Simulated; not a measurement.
C2H8BNS can be A, `CBSCN`, or B, `CCB(N)S`.

Calculated with an electronic-structure code (gas phase, PBE0-D4/def2-TZVP geometries, no zero-point term in ΔE). CBS: MP2 limit from def2 TZ/QZ plus the TZ coupled-cluster correction, frozen cores. DFT in def2-TZVPP. B3LYP here is the variant with VWN-RPA as its local correlation; programs differ in this. One conformer a species, not always the lowest.

A:

```xyz
13

C     2.084   -1.101   -0.834
B     0.764   -0.639   -0.142
S    -0.567    0.061   -1.075
C    -1.823    0.462    0.228
N    -1.551    1.585    1.063
H     2.108   -0.959   -1.915
H     2.263   -2.161   -0.619
H     2.936   -0.568   -0.395
H     0.617   -0.745    1.046
H    -1.937   -0.434    0.837
H    -2.751    0.623   -0.322
H    -1.436    2.434    0.524
H    -0.707    1.441    1.603
```

B:

```xyz
13

C     1.524    0.078    0.621
C     0.596   -0.236   -0.546
B    -0.943   -0.014   -0.281
N    -1.420    0.446    0.948
S    -2.183   -0.353   -1.585
H     2.572   -0.098    0.365
H     1.441    1.125    0.929
H     1.297   -0.543    1.492
H     0.740   -1.276   -0.866
H     0.881    0.364   -1.419
H    -0.802    0.654    1.713
H    -2.391    0.600    1.155
H    -1.312   -0.749   -2.524
```

Q: Which is lower in electronic energy at CCSD(T)/CBS, and by how much? (Estimate.)

A: The calculation gave: B, by 41.1 kcal/mol.

Q: Give E(B) − E(A) in kcal/mol with PBE0-D4, ωB97M-V, B3LYP-D4, CCSD/def2-TZVPP, HF/def2-TZVPP, PBE-D4, MP2/def2-TZVPP. (An estimate is asked.)

A: The calculation gave: PBE0-D4 -39.9, ωB97M-V -41.2, B3LYP-D4 -39.9, CCSD/def2-TZVPP -41.9, HF/def2-TZVPP -41.8, PBE-D4 -38.0, MP2/def2-TZVPP -41.9. None reverses the order clearly.

Largest T1 diagnostic: 0.013.

From PBE to PBE0 (25 % exact exchange), in def2-TZVPP and without D4, E(B) − E(A) moves by −2.0 kcal/mol.

Wall-clock times of runs on species here (13 atoms): PBE-D4/def2-TZVPP single point (2 runs), 2.2 to 3 s each; PBE0-D4/def2-TZVPP single point (2 runs), 2.5 to 3.4 s each; B97M-V/def2-TZVPP single point, 11 s; wB97M-V/def2-TZVPP single point (2 runs), 9.5 to 13 s each; CCSD(T)/def2-TZVPP single point (2 runs), 2.8 to 3.8 min each; PBE0-D4/def2-TZVP vibrational analysis, 3.4 min. They ran on 4 threads of Arm Neoverse V1 or Arm Neoverse V2. The hosts were shared with other jobs. The program was a development build.
